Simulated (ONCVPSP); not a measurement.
# Scattering properties, ONCV potential for praseodymium

Pr, optimised norm-conserving Vanderbilt (ONCV), made with ONCVPSP 4.0.1 (PBEsol, scalar-relativistic). Core [Kr] 4d10, reference 4f3 5s2 5p6 (charge +2). Waves: 5s: rc 2.40 bohr, ncon 3, nbas 6, qcut 4 1/bohr, 2 projectors, debl 1.8 Ha; 5p: rc 1.80 bohr, ncon 5, nbas 8, qcut 4.3 1/bohr, 2 projectors, debl 0.8 Ha; d scattering state at 0.14 Ha: rc 2.40 bohr, ncon 4, nbas 8, qcut 3.6 1/bohr, 2 projectors, debl 2.1 Ha; 4f: rc 1.25 bohr, ncon 4, nbas 9, qcut 16 1/bohr, 2 projectors, debl 1.2 Ha. Local part: polynomial inside 1.20 bohr (lpopt 5, dvloc0 2 Ha). Core correction: Teter function, fcfact 6, rcfact 1.7.

In the s channel the program set the typed energies aside and used -1.904, 0.050 Ha. In the p channel the program set the typed energies aside and used -1.255, 0.250 Ha. In the d channel the program set the typed energies aside and used 0.050, 2.150 Ha.

The phase is arctan(r·R′/R) of the radial function R(r), unwrapped; energies in Ha, scanned from -3 to 5 Ha. A pole is an energy at which the radial function vanishes at the test radius. The pseudo phase is shifted by a multiple of π to meet the all-electron one at the reference energy, and phase errors are pseudo minus all-electron; the curves can meet again beyond the range given. Levels narrower than the energy grid can be missing from the lists of poles.

Task: For each channel, where are the poles, and over which energies does the pseudopotential scatter like the atom?

Result:

| channel | radius (bohr) | reference energy (Ha) | poles, all-electron | poles, pseudo | unbroken range about the reference energy with phases within 0.05 rad | phase error 1 Ha above the reference energy (rad) |
| --- | --- | --- | --- | --- | --- | --- |
| s | 2.43 | -1.90 | -1.69, 2.74 | -1.69, 2.68 | below -1.5 | +0.001 |
| p | 1.83 | -1.26 | 0.54 | 0.54, 4.53 | below 3.0 | -0.000 |
| d | 2.43 | 0.05 | 0.46 | 0.46, 4.89 | the whole range | -0.000 |
| f | 1.27 | -0.51 | 0.70 | 0.70 | the whole range | +0.000 |

Note: ghosts flagged at negative energy: s at -40.5 eV; GHOST(+) flagged for p at 129.6 eV. A true bound ghost makes a file unfit for plane-wave use.

Phases in the f channel:

| E (Ha) | all-electron | pseudo |
| --- | --- | --- |
| -2.98 | 1.008 | 1.009 |
| -2.76 | 0.960 | 0.960 |
| -2.54 | 0.899 | 0.899 |
| -2.32 | 0.821 | 0.821 |
| -2.10 | 0.717 | 0.717 |
| -1.88 | 0.575 | 0.575 |
| -1.66 | 0.379 | 0.379 |
| -1.44 | 0.112 | 0.112 |
| -1.22 | -0.216 | -0.216 |
| -1.00 | -0.552 | -0.552 |
| -0.78 | -0.835 | -0.835 |
| -0.56 | -1.048 | -1.048 |
| -0.34 | -1.202 | -1.202 |
| -0.12 | -1.317 | -1.317 |
| 0.10 | -1.405 | -1.405 |
| 0.32 | -1.476 | -1.476 |
| 0.54 | -1.534 | -1.534 |
| 0.76 | -1.585 | -1.585 |
| 0.98 | -1.629 | -1.629 |
| 1.20 | -1.671 | -1.671 |
| 1.42 | -1.710 | -1.710 |
| 1.64 | -1.749 | -1.749 |
| 1.86 | -1.788 | -1.788 |
| 2.08 | -1.829 | -1.829 |
| 2.30 | -1.873 | -1.873 |
| 2.52 | -1.921 | -1.921 |
| 2.74 | -1.976 | -1.975 |
| 2.96 | -2.039 | -2.038 |
| 3.18 | -2.114 | -2.112 |
| 3.40 | -2.205 | -2.202 |
| 3.62 | -2.319 | -2.313 |
| 3.84 | -2.461 | -2.453 |
| 4.06 | -2.640 | -2.627 |
| 4.28 | -2.857 | -2.839 |
| 4.50 | -3.102 | -3.079 |
| 4.72 | -3.352 | -3.326 |
| 4.94 | -3.579 | -3.553 |

The ONCVPSP run behind this took 7 s of wall time on one thread (processor not recorded).
